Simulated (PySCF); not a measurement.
Here is a job for PySCF.
```python
from pyscf import gto, scf, dft

mol = gto.M(
    atom='''
As    0.000000    0.000000    0.000000
''',
    basis='3-21g',
    charge=1,
    spin=2,
    verbose=3,
)

mf = dft.UKS(mol)
mf.xc = 'tpss'
mf.kernel()
mf.analyze()
```

Task: What HOMO energy does TPSS/3-21G in PySCF give?

Result: -13.95 eV

Task: What <S^2> does TPSS/3-21G give?

Result: 2.000

Task: What is the computed number of basis functions (TPSS/3-21G)?

Result: 22

Task: What is the computed total energy (TPSS/3-21G)?

Result: -4449.207624 Ry

These values belong to the state on which the SCF converged, which isn't shown to be the lowest.
